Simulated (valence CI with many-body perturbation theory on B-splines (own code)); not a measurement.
No21+: magnetic and hyperfine properties of the levels

Level of theory: relativistic CI+MBPT: three valence electrons over a frozen Dirac-Fock core [Xe] 4f14 5d10, radial functions for each j: 7 s, 7 p, 7 d, 7 f, 4 g, 2 h, with the one-electron correlation potential Σ1, the two-electron term Σ2, the three-electron term Σ3, Breit, model QED; selected CI, second order for the rest, scaled by the run's own slope (own B-spline code, finite nucleus).

No measured spectrum was set against this ion. As an estimate, terms of the open shell hold to a few per cent of their energy, and close levels can change places; configurations with another count of f electrons can be misplaced by thousands of cm⁻¹. Excitations out of the core, of the other parity, are not computed and may begin above about 123 eV (a cautious bound); beyond it only levels of the ground parity were kept, without lifetimes.

A/g_I is the dipole constant over the nuclear g factor μ/I (μ in nuclear magnetons, uniformly magnetised nucleus), B/Q the quadrupole constant per barn. Both hold the static response of the core; the bare values leave it out. Large factors of s and p1/2 electrons are usually good to 5 to 10 %; those of open d and f shells near neutrality can be off by tens of per cent, and small factors of p3/2, d and f electrons come from cancelling terms and can be off by a factor of two or in sign, in half-filled shells by more. B is blank for J = 1/2, where it vanishes, and for nearly pure S terms. Energies count from the lowest level.

Levels are named by their leading jj configuration (3d3/2^4 stands for four electrons in 3d with j = 3/2), which in mixed levels can hold well under half, so a name can repeat and another be missing. Letters in brackets count levels of one name in rising energy.

```
                      Level  E (eV)      g  A/g_I (MHz)  A/g_I bare  B/Q (MHz/b)  B/Q bare
         (5f5/2 6s^2) J=5/2   0.000  0.855         2400        2680         4620      3560
         (5f7/2 6s^2) J=7/2   3.978  1.141         1610        2040         5440      3860
         (5f5/2^2 6s) J=7/2  13.386  0.694       -88400      -83500         3670      2790
         (5f5/2^2 6s) J=9/2  14.290  0.984        79500       75400         3680      2780
         (5f5/2^2 6s) J=3/2  14.849  0.478      -161000     -153000        -1370     -1000
         (5f5/2^2 6s) J=5/2  15.552  1.048       140000      132000        -1920     -1420
(5f5/2 5f7/2 6s) J=11/2 [a]  17.334  1.127        67100       64000         4690      3300
 (5f5/2 5f7/2 6s) J=9/2 [a]  17.795  1.091        15300       15200         2330      1560
 (5f5/2 5f7/2 6s) J=7/2 [a]  17.903  1.184        58400       55900         -589      -576
 (5f5/2 5f7/2 6s) J=9/2 [b]  18.827  1.042        20200       19600         2670      1940
 (5f5/2 5f7/2 6s) J=5/2 [a]  19.058  1.025       -53500      -49900        -1040      -866
         (5f5/2^2 6s) J=1/2  19.182  2.438       723000      686000                       
 (5f5/2 5f7/2 6s) J=7/2 [b]  19.246  0.974       -36000      -33600          173       119
    (5f5/2 5f7/2 6s) J=13/2  19.560  1.197        64700       62000         6650      4600
         (6s^2 6p1/2) J=1/2  19.672  0.664       301000      286000                       
 (5f5/2 5f7/2 6s) J=3/2 [a]  20.697  1.381        22200       22100         1810      1220
 (5f5/2 5f7/2 6s) J=5/2 [b]  20.731  1.268       132000      125000        -2450     -1850
(5f5/2 5f7/2 6s) J=11/2 [b]  21.004  1.001       -54900      -51200         7950      5690
 (5f5/2 5f7/2 6s) J=3/2 [b]  21.751  1.222        75500       71900        -1490     -1070
         (5f7/2^2 6s) J=9/2  22.287  1.199        92400       87800        -36.3      23.9
        (5f7/2^2 6s) J=13/2  22.929  1.108        65200       61900         9220      6690
     (5f5/2 5f7/2 6s) J=1/2  23.024  0.952      -169000     -161000                       
         (5f7/2^2 6s) J=7/2  23.538  1.076       -83600      -78200         -876      -662
        (5f7/2^2 6s) J=11/2  23.671  1.014       -59300      -55600         7400      5310
         (5f7/2^2 6s) J=5/2  24.715  1.338       165000      157000        -3340     -2320
         (5f7/2^2 6s) J=3/2  25.956  1.177      -152000     -142000        -2760     -1980
            (5f5/2^3) J=9/2  29.642  0.789         3720        3120          738       603
         (5f7/2^2 6s) J=1/2  30.027  1.944       822000      777000                       
 (5f5/2 6s 6p1/2) J=5/2 [a]  31.913  0.718       -46300      -43500         2990      2030
            (5f5/2^3) J=3/2  32.086  0.760         3550        2780         -404      -350
 (5f5/2^2 5f7/2) J=11/2 [a]  32.831  0.975         2150        2370         1480      1010
            (5f5/2^3) J=5/2  33.659  0.779         3850        3100          811       612
     (5f5/2 6s 6p1/2) J=7/2  34.198  1.014       152000      144000        -3620     -4100
  (5f5/2^2 5f7/2) J=9/2 [a]  34.369  1.008         1950        2470        -1430     -1090
     (5f5/2^2 5f7/2) J=13/2  34.800  1.051         1550        2230         3390      2280
     (5f5/2 6s 6p1/2) J=3/2  34.914  0.632      -220000     -208000         -551      -953
  (5f5/2^2 5f7/2) J=3/2 [a]  35.091  1.376        -1230         938        -1080      -887
 (5f5/2 6s 6p1/2) J=5/2 [b]  35.126  1.065       104000       99100         8030      6900
  (5f5/2^2 5f7/2) J=5/2 [a]  35.130  0.954         2300        2300        -2890     -2130
  (5f5/2^2 5f7/2) J=7/2 [a]  35.350  1.014         1910        2410        -3070     -2260
```

The calculation behind this took 2.7 min on one thread of Intel Xeon at 2.3 GHz. The host was shared, so the time is rough.
